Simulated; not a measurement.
Problem. No2+, configuration [Rn] 5f14. Calculated with a radial shooting solver on a logarithmic mesh with Libxc functionals: Dirac Kohn-Sham, PBEsol, spin-unpolarised, spherical densities, point nucleus. Some entries of the table are withheld. Estimate them.

| orbital | occ. | eigenvalue (eV) | <r^2> (bohr^2) |
|---|---|---|---|
| 1s1/2 | 2 | -149967.7 | 0.0001917 |
| 2s1/2 | 2 | -29182.60 | 0.002775 |
| 2p1/2 | 2 | -28209.30 | 0.001865 |
| 2p3/2 | 4 | -21712.76 | 0.003020 |
| 3s1/2 | 2 | -7605.135 | 0.01809 |
| 3p1/2 | 2 | -7167.113 | 0.01608 |
| 3p3/2 | 4 | -5629.880 | 0.02210 |
| 3d3/2 | 4 | -4974.222 | 0.01636 |
| 3d5/2 | 6 | -4684.322 | 0.01792 |
| 4s1/2 | 2 | -2055.853 | 0.08227 |
| 4p1/2 | 2 | -1853.628 | 0.08108 |
| 4p3/2 | 4 | -1432.509 | 0.1065 |
| 4d3/2 | 4 | -1123.280 | 0.1031 |
| 4d5/2 | 6 | -1049.623 | 0.1107 |
| 4f5/2 | 6 | -641.9658 | (1) |
| 4f7/2 | 8 | -621.2611 | (2) |
| 5s1/2 | 2 | -486.0860 | 0.3328 |
| 5p1/2 | 2 | (3) | 0.3537 |
| 5p3/2 | 4 | (4) | 0.4658 |
| 5d3/2 | 4 | -170.4676 | 0.5584 |
| 5d5/2 | 6 | -154.2242 | 0.6044 |
| 6s1/2 | 2 | -78.8640 | 1.630 |
| 6p1/2 | 2 | -53.8865 | 2.039 |
| 6p3/2 | 4 | -37.2091 | 3.010 |
| 5f5/2 | 6 | -22.0219 | 1.309 |
| 5f7/2 | 8 | -19.6794 | 1.428 |

Solution. 
(1) 4f5/2 <r^2> (bohr^2): 0.09905
(2) 4f7/2 <r^2> (bohr^2): 0.1025
(3) 5p1/2 eigenvalue (eV): -401.9974
(4) 5p3/2 eigenvalue (eV): -290.8647

Cost: the calculation behind this took 5.4 s (wall time) on one thread of Arm Neoverse N1. The host was shared with other jobs.
